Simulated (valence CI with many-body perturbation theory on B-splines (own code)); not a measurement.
E1 transitions of Ds⁷⁺

Calculated by valence CI with perturbative core correlation (CI+MBPT): three valence electrons over a frozen Dirac-Fock core [Rn] 5f14, a basis of 9 s, 9 p, 10 d, 8 f, 5 g, 3 h, 1 i functions for each j, with the one-electron correlation potential Σ1 (screened to all orders), the two-electron term Σ2, the three-electron term Σ3, Breit, model QED; selected single and double excitations, second order for the rest, scaled by the run's own slope (own B-spline code, finite nucleus).

No measured spectrum was set against this ion. As an estimate, terms of the open shell hold to 2 to 4 % of their energy, and close levels can change places; different configurations can be misplaced against each other by 1,000 to 8,000 cm⁻¹. Core correlation moves these levels by up to 17000 cm⁻¹, and in measured spectra 5 to 20 % of such shifts remained as error; rates that hang on mixing are uncertain with them. The list stops below the first excitations out of the core. The start configuration was taken from a lighter ion of the sequence.

Lines 1 to 50 of 229 in falling wavelength, among levels below 278080 cm⁻¹, chosen from the strongest by gf and those to the six lowest levels. Wavelengths and rates use the calculated energies, so an error of 2000 cm⁻¹ moves a line at 174.8 nm by 3.5 % and its rate by three times that or more. Electric multipoles are in the length gauge, E1 and E2 with the static RPA response of the core. Weak lines are less certain than strong ones. Lines between different terms over intervals too small for the method are left out, as are lines whose strength nearly cancels. The highest levels of a list are the least certain.

Levels are named by their leading jj configuration (3d3/2^4 stands for four electrons in 3d with j = 3/2), which in mixed levels can hold well under half, so a name can repeat and another be missing. Letters in brackets count levels of one name in rising energy.

```
λ vac (nm)                          Upper                       Lower   A (s⁻¹)  S (a.u.)
     174.8          (6d3/2^2 7p1/2) J=5/2  (6d3/2 6d5/2 7s) J=5/2 [a]  5.59e+06  8.84e-02
     170.0          (6d3/2^2 7p1/2) J=1/2      (6d3/2 6d5/2 7s) J=1/2  2.02e+07  9.80e-02
     163.1          (6d3/2^2 7p3/2) J=5/2          (6d3/2 7s^2) J=3/2  6.77e+06  8.70e-02
     150.5          (6d3/2^2 7p1/2) J=3/2  (6d3/2 6d5/2 7s) J=5/2 [a]  1.13e+07  7.58e-02
     143.2      (6d3/2 6d5/2 7p1/2) J=9/2          (6d5/2^2 7s) J=9/2  1.08e+07  1.56e-01
     133.5         (6d3/2 7s 7p1/2) J=3/2          (6d3/2 7s^2) J=3/2  6.33e+07  2.97e-01
     130.8  (6d3/2 6d5/2 7p1/2) J=5/2 [a]  (6d3/2 6d5/2 7s) J=7/2 [b]  2.26e+07  1.50e-01
     130.6  (6d3/2 6d5/2 7p1/2) J=3/2 [a]      (6d3/2 6d5/2 7s) J=1/2  5.56e+07  2.45e-01
     129.9  (6d3/2 6d5/2 7p1/2) J=5/2 [a]  (6d3/2 6d5/2 7s) J=3/2 [b]  4.86e+07  3.16e-01
     126.9      (6d3/2 6d5/2 7p1/2) J=1/2      (6d3/2 6d5/2 7s) J=1/2  9.83e+07  1.98e-01
     123.3  (6d3/2 6d5/2 7p1/2) J=7/2 [a]  (6d3/2 6d5/2 7s) J=5/2 [b]  1.32e+08  9.77e-01
     120.0  (6d3/2 6d5/2 7p1/2) J=3/2 [a]  (6d3/2 6d5/2 7s) J=3/2 [b]  2.97e+07  1.01e-01
     119.7  (6d3/2 6d5/2 7p1/2) J=7/2 [a]      (6d3/2 6d5/2 7s) J=9/2  2.34e+07  1.59e-01
     117.8          (6d3/2^2 7p1/2) J=5/2          (6d3/2^2 7s) J=5/2  3.81e+08  1.85e+00
     117.6          (6d5/2^2 7p1/2) J=3/2          (6d5/2^2 7s) J=3/2  1.19e+08  3.84e-01
     117.3  (6d3/2 6d5/2 7p1/2) J=3/2 [b]      (6d3/2 6d5/2 7s) J=1/2  2.51e+08  8.01e-01
     116.8      (6d3/2 6d5/2 7p1/2) J=1/2  (6d3/2 6d5/2 7s) J=3/2 [b]  2.66e+08  4.19e-01
     116.3          (6d5/2^2 7p1/2) J=5/2          (6d5/2^2 7s) J=3/2  4.59e+08  2.14e+00
     115.6      (6d3/2 6d5/2 7p1/2) J=9/2  (6d3/2 6d5/2 7s) J=7/2 [b]  4.95e+08  3.77e+00
     115.4  (6d3/2 6d5/2 7p1/2) J=5/2 [a]  (6d3/2 6d5/2 7s) J=3/2 [a]  1.79e+07  8.12e-02
     114.3          (6d5/2^2 7p1/2) J=7/2          (6d5/2^2 7s) J=7/2  2.94e+08  1.74e+00
     113.8  (6d3/2 6d5/2 7p1/2) J=5/2 [b]  (6d3/2 6d5/2 7s) J=3/2 [b]  2.72e+08  1.19e+00
     113.1  (6d3/2 6d5/2 7p1/2) J=3/2 [a]  (6d3/2 6d5/2 7s) J=5/2 [b]  4.44e+08  1.27e+00
     111.4  (6d3/2 6d5/2 7p1/2) J=7/2 [a]  (6d3/2 6d5/2 7s) J=5/2 [a]  3.42e+08  1.87e+00
     111.2          (6d5/2^2 7p1/2) J=9/2          (6d5/2^2 7s) J=7/2  5.74e+08  3.90e+00
     110.4  (6d3/2 6d5/2 7p1/2) J=7/2 [b]  (6d3/2 6d5/2 7s) J=7/2 [b]  3.96e+08  2.10e+00
     110.3  (6d3/2 6d5/2 7p1/2) J=5/2 [a]  (6d3/2 6d5/2 7s) J=5/2 [a]  3.35e+08  1.33e+00
     109.8          (6d3/2^2 7p1/2) J=5/2          (6d3/2^2 7s) J=3/2  6.92e+08  2.71e+00
     109.3          (6d5/2^2 7p1/2) J=1/2          (6d5/2^2 7s) J=1/2  1.09e+09  1.41e+00
     108.7  (6d3/2 6d5/2 7p1/2) J=3/2 [b]  (6d3/2 6d5/2 7s) J=3/2 [b]  2.60e+08  6.58e-01
     108.5          (6d3/2^2 7p1/2) J=1/2          (6d3/2^2 7s) J=1/2  1.20e+09  1.51e+00
     107.6  (6d3/2 6d5/2 7p1/2) J=5/2 [b]  (6d3/2 6d5/2 7s) J=5/2 [b]  4.04e+08  1.49e+00
     107.5  (6d3/2 6d5/2 7p1/2) J=3/2 [a]  (6d3/2 6d5/2 7s) J=3/2 [a]  2.86e+08  7.02e-01
     107.3          (6d3/2^2 7p3/2) J=5/2          (6d5/2^2 7s) J=3/2  1.80e+07  6.60e-02
     106.3          (6d3/2^2 7p1/2) J=3/2          (6d3/2^2 7s) J=5/2  9.26e+08  2.20e+00
     105.8      (6d3/2 6d5/2 7p1/2) J=9/2      (6d3/2 6d5/2 7s) J=9/2  6.51e+08  3.81e+00
     105.3          (6d5/2^2 7p1/2) J=3/2          (6d5/2^2 7s) J=5/2  1.14e+09  2.62e+00
     105.2          (6d3/2^2 7p1/2) J=5/2   (6d3/2 6d5/2^2) J=3/2 [b]  2.01e+07  6.95e-02
     104.9      (6d3/2 6d5/2 7p1/2) J=1/2  (6d3/2 6d5/2 7s) J=3/2 [a]  8.37e+08  9.55e-01
     104.9  (6d3/2 6d5/2 7p1/2) J=7/2 [a]  (6d3/2 6d5/2 7s) J=7/2 [a]  6.40e+08  2.92e+00
     104.2          (6d5/2^2 7p1/2) J=5/2          (6d5/2^2 7s) J=5/2  5.63e+08  1.89e+00
     103.9  (6d3/2 6d5/2 7p1/2) J=5/2 [a]  (6d3/2 6d5/2 7s) J=7/2 [a]  8.67e+08  2.88e+00
     103.5          (6d5/2^2 7p1/2) J=7/2          (6d5/2^2 7s) J=9/2  1.02e+09  4.48e+00
     103.1  (6d3/2 6d5/2 7p1/2) J=3/2 [a]  (6d3/2 6d5/2 7s) J=5/2 [a]  3.77e+08  8.16e-01
     103.0  (6d3/2 6d5/2 7p1/2) J=3/2 [b]  (6d3/2 6d5/2 7s) J=5/2 [b]  9.70e+07  2.09e-01
     102.5  (6d3/2 6d5/2 7p1/2) J=5/2 [b]  (6d3/2 6d5/2 7s) J=3/2 [a]  2.78e+08  8.86e-01
     101.5  (6d3/2 6d5/2 7p1/2) J=7/2 [b]      (6d3/2 6d5/2 7s) J=9/2  1.03e+09  4.25e+00
     101.0          (6d5/2^2 7p1/2) J=9/2          (6d5/2^2 7s) J=9/2  7.33e+08  3.73e+00
     99.69          (6d3/2^2 7p1/2) J=3/2          (6d3/2^2 7s) J=3/2  3.76e+08  7.36e-01
     98.46  (6d3/2 6d5/2 7p1/2) J=5/2 [b]  (6d3/2 6d5/2 7s) J=5/2 [a]  1.37e+08  3.87e-01
```

The run behind this took 3 min on one thread of Intel Xeon at 2.3 GHz. The host was shared, so the time is rough.
